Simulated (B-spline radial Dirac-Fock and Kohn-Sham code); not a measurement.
Mt³⁸⁺: eigenvalues, ΔSCF and the reference

System: meitnerium as Mt³⁸⁺ in the configuration [Xe] 4f14 5d3 (predicted ground configuration).

The density-functional columns are spherical, spin-unpolarised Dirac-Kohn-Sham results without Breit or QED terms: −ε is minus the orbital energy of the initial state and ΔSCF the difference of two total energies. The reference in the last column comes from Dirac-Fock ΔSCF + Breit + QED. All numbers are from a radial B-spline solver, in eV; a selection of levels is shown. For the 1s level of heavy atoms much of the gap between ΔSCF and the reference is the Breit and QED part, -1366.5 eV here; for other levels the error of the functional can be larger.

```
level    LDA −ε  LDA ΔSCF  Dirac-Fock
   1s  178941.9  180015.3    178619.2
   2s   36898.3   37126.6     37088.2
2p1/2   35955.3   36259.5     36022.2
2p3/2   26668.4   26876.6     26846.6
   3s   10729.4   10810.4     10884.9
3p1/2   10270.2   10358.2     10388.6
3p3/2    8033.0    8105.0      8162.0
3d3/2    7309.1    7393.8      7410.1
3d5/2    6912.6    6992.7      7019.5
   4s    3878.2    3920.6      3977.5
4p1/2    3655.6    3698.7      3739.6
4p3/2    3013.3    3051.3      3096.6
4d3/2    2664.7    2703.7      2729.5
4d5/2    2556.4    2594.2      2621.1
4f5/2    2101.4    2142.0      2143.5
4f7/2    2069.2    2109.3      2112.3
   5s    1805.9    1830.8      1839.5
5p1/2    1704.0    1728.7      1725.2
5p3/2    1492.1    1514.0      1514.9
   5d    1314.8    1335.9      1332.5
```

Values without a named source are computed, but for edge energies of neutral atoms, which are taken from tables.
